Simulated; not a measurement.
Question: Fm48+, configuration [Kr] 4d10 4f6 (the NIST ground configuration). All-electron calculation, Dirac Kohn-Sham, BLYP, spin-unpolarised, spherical densities, finite nucleus; open shells fill j = l - 1/2 first; Fermi nuclear charge, rms radius 5.89 fm (estimated from 0.836 A^(1/3) + 0.57 fm). Program: a radial shooting solver on a logarithmic mesh with Libxc functionals.

Spin-orbit splittings of the eigenvalues, e(l+1/2) - e(l-1/2), with zeta = 2 splitting/(2l+1) and mean radii in bohr:

shell  occ.  splitting (eV)  zeta (eV)  <r> j=l-1/2  <r> j=l+1/2
2p        6            5851       3901      0.03949      0.05087
3p        6            1392      927.7       0.1203       0.1402
3d       10           268.2      107.3       0.1203       0.1260
4p        6               ?          ?       0.2646       0.2975
4d       10           78.96      31.58       0.2867       0.2955
4f        6           24.02      6.863       0.2695       0.2734

Estimate the 4p splitting.

Answer: 419.8 eV (zeta = 279.9 eV).

Cost: the run behind this needed 0.1 s (wall time) on one thread (processor not recorded).
